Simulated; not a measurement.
The numbers below are computed, except where a source is named.
Fl, configuration [Rn] 5f14 6d10 7s2 7p2 (a chosen configuration; the ground configuration is not known). Code: a radial shooting solver on a logarithmic mesh with Libxc functionals. Model: Dirac Kohn-Sham, exchange-only LDA, spin-unpolarised, spherical densities, finite nucleus; open shells fill j = l - 1/2 first; Fermi nuclear charge, rms radius 6.1 fm (estimated from 0.836 A^(1/3) + 0.57 fm).

Normalised radial functions P(r) = r R(r) (large component), r in bohr:

| r | 7s1/2 | 7p1/2 |
|---|---|---|
| 0.0004402 | 0.0408 | 0.0085 |
| 0.000616 | 0.0484 | 0.0109 |
| 0.000862 | 0.0564 | 0.0139 |
| 0.001206 | 0.0644 | 0.0176 |
| 0.001675 | 0.0713 | 0.0223 |
| 0.002343 | 0.0758 | 0.0284 |
| 0.003279 | 0.0753 | 0.0364 |
| 0.004588 | 0.0665 | 0.0464 |
| 0.006421 | 0.0456 | 0.0583 |
| 0.008985 | 0.0100 | 0.0706 |
| 0.01257 | -0.0380 | 0.0794 |
| 0.01759 | -0.0857 | 0.0771 |
| 0.02442 | -0.1064 | 0.0533 |
| 0.03418 | -0.0680 | -0.0003 |
| 0.04782 | 0.0370 | -0.0710 |
| 0.06692 | 0.1384 | -0.1082 |
| 0.09365 | 0.1013 | -0.0460 |
| 0.131 | -0.0974 | 0.0949 |
| 0.1834 | -0.1923 | 0.1360 |
| 0.2566 | 0.0543 | -0.0481 |
| 0.3562 | 0.2734 | -0.2040 |
| 0.4985 | -0.0201 | -0.0091 |
| 0.6975 | -0.3971 | 0.2892 |
| 0.9761 | -0.1244 | 0.1735 |
| 1.366 | 0.5125 | -0.2851 |
| 1.911 | 0.7888 | -0.6201 |
| 2.675 | 0.5955 | -0.6290 |
| 3.743 | 0.2755 | -0.4312 |
| 5.195 | 0.0797 | -0.2142 |
| 7.27 | 0.0120 | -0.0710 |
| 10.17 | 0.0008 | -0.0143 |
| 14.24 | 0.0000 | -0.0015 |

7s1/2: eigenvalue -12.209 eV, 6 radial nodes at r = 0.00969, 0.0431, 0.113, 0.243, 0.492, 1.04 bohr, <r> = 2.23 bohr, 90 % of the charge inside 3.26 bohr. 7p1/2: eigenvalue -4.096 eV, 5 radial nodes at r = 0.0341, 0.105, 0.240, 0.503, 1.12 bohr, <r> = 2.87 bohr, 90 % of the charge inside 4.39 bohr.

Time and hardware: the run behind this took 0.29 s (wall time) on one thread (processor not recorded).
